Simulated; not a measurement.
The krypton ion Kr+, 35 electrons, occupied as [Ar] 3d10 4s2 4p5.

Method: non-relativistic Kohn-Sham, r2SCAN, spin-polarised, spherical densities, point nucleus; open shells are filled with parallel spins first; meta-GGA in the generalised Kohn-Sham scheme; computed with a radial shooting solver on a logarithmic mesh with Libxc functionals.

Energy parts (eV):
part                       energy
total                  -74920.386
kinetic                 74878.783
electron-nucleus      -178693.164
Hartree                 31484.365
exchange-correlation    -2590.371

Orbitals (lengths in bohr, moments of r in powers of bohr; <r^-3> diverges for s and p1/2):
[
 {"orbital": "1s up", "occ.": "1", "eigenvalue (eV)": "-13946.29", "<r^2>": "0.002415", "<1/r>": "35.49", "<r^-3>": "-"},
 {"orbital": "1s down", "occ.": "1", "eigenvalue (eV)": "-13946.17", "<r^2>": "0.002415", "<1/r>": "35.49", "<r^-3>": "-"},
 {"orbital": "2s up", "occ.": "1", "eigenvalue (eV)": "-1832.368", "<r^2>": "0.04145", "<1/r>": "7.905", "<r^-3>": "-"},
 {"orbital": "2s down", "occ.": "1", "eigenvalue (eV)": "-1832.346", "<r^2>": "0.04144", "<1/r>": "7.905", "<r^-3>": "-"},
 {"orbital": "2p up", "occ.": "3", "eigenvalue (eV)": "-1656.487", "<r^2>": "0.03201", "<1/r>": "7.870", "<r^-3>": "1389"},
 {"orbital": "2p down", "occ.": "3", "eigenvalue (eV)": "-1656.396", "<r^2>": "0.03201", "<1/r>": "7.870", "<r^-3>": "1389"},
 {"orbital": "3s up", "occ.": "1", "eigenvalue (eV)": "-272.6686", "<r^2>": "0.3349", "<1/r>": "2.633", "<r^-3>": "-"},
 {"orbital": "3s down", "occ.": "1", "eigenvalue (eV)": "-272.5681", "<r^2>": "0.3349", "<1/r>": "2.632", "<r^-3>": "-"},
 {"orbital": "3p up", "occ.": "3", "eigenvalue (eV)": "-209.4554", "<r^2>": "0.3465", "<1/r>": "2.518", "<r^-3>": "204.2"},
 {"orbital": "3p down", "occ.": "3", "eigenvalue (eV)": "-209.3282", "<r^2>": "0.3463", "<1/r>": "2.518", "<r^-3>": "204.1"},
 {"orbital": "3d up", "occ.": "5", "eigenvalue (eV)": "-96.8127", "<r^2>": "0.3772", "<1/r>": "2.275", "<r^-3>": "26.84"},
 {"orbital": "3d down", "occ.": "5", "eigenvalue (eV)": "-96.6488", "<r^2>": "0.3758", "<1/r>": "2.277", "<r^-3>": "26.87"},
 {"orbital": "4s up", "occ.": "1", "eigenvalue (eV)": "-34.4984", "<r^2>": "2.814", "<1/r>": "0.8422", "<r^-3>": "-"},
 {"orbital": "4s down", "occ.": "1", "eigenvalue (eV)": "-33.3391", "<r^2>": "2.835", "<1/r>": "0.8405", "<r^-3>": "-"},
 {"orbital": "4p up", "occ.": "3", "eigenvalue (eV)": "-20.4695", "<r^2>": "3.830", "<1/r>": "0.7190", "<r^-3>": "18.61"},
 {"orbital": "4p down", "occ.": "2", "eigenvalue (eV)": "-19.3870", "<r^2>": "3.899", "<1/r>": "0.7145", "<r^-3>": "18.38"}
]

The highest occupied level is 4p down at -19.387 eV. For comparison, the ionisation energy in NIST's Atomic Spectra Database is 24.360 eV (measured). In exact Kohn-Sham theory the highest level is minus the ionisation energy, but local and semilocal functionals leave it too shallow, through self-interaction and a potential that decays too fast; potentials with the right tail come closer. Virial ratio -V/T = 2.00056. The spin density at the nucleus is 0.1400 e/bohr^3 (1s -0.1550, 2s 0.0730, 3s 0.1552, 4s 0.0669), a Fermi contact field of 7.34 T. The density falls to 0.001 e/bohr^3 at r = 3.72 bohr. Spin moment in Bohr magnetons: 1. The electron density at the nucleus is 3.225e+04 e/bohr^3.

Run on one thread of a shared host, so times are rough (Arm Neoverse V2): 0.12 s of CPU time, 0.12 s wall, 10 iterations on 2546 mesh points.
